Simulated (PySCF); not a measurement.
## Finite-field polarisability of Sb⁻ (antimony, charge -1)

[Kr] 4d10 5s2 5p4, high-spin 3P determinant. Calculation: PySCF 2.14, in aug-cc-pVQZ-PP with ECP28MDF; scalar relativity through the core potential. Frozen: 4s2 4p6 4d10. Energy changes in a uniform field (μhartree):

```
axis  F (au)        HF       MP2      CCSD   CCSD(T)
   x  0.0014   -98.430  -105.434  -104.455  -107.050
   x  0.0028  -394.081  -422.202  -418.336  -428.762
   y  0.0011  -106.918  -110.548  -108.481  -111.926
   y  0.0022  -430.368  -441.398  -435.279  -448.863
```

By symmetry the remaining axis equals x.

**Question.** Derive α along x at CCSD(T) from the two fields.

**Answer.** With ΔE = −αF²/2 − γF⁴/24, α = −(16 ΔE(F) − ΔE(2F))/(6F²) = 109.2 bohr³.

**Question.** And the mean polarisability at each level?

**Answer.** The components xx, yy, zz at CCSD(T) are 109.2, 184.8, 109.2, the third axis being equal by symmetry to one of the two computed. Means: HF 125.7, MP2 132.6, CCSD 130.7, CCSD(T) 134.4 bohr³.

The polarisability of an anion needs two sets of diffuse s and p functions; this basis lacks them, so these values show the method and not the converged property.
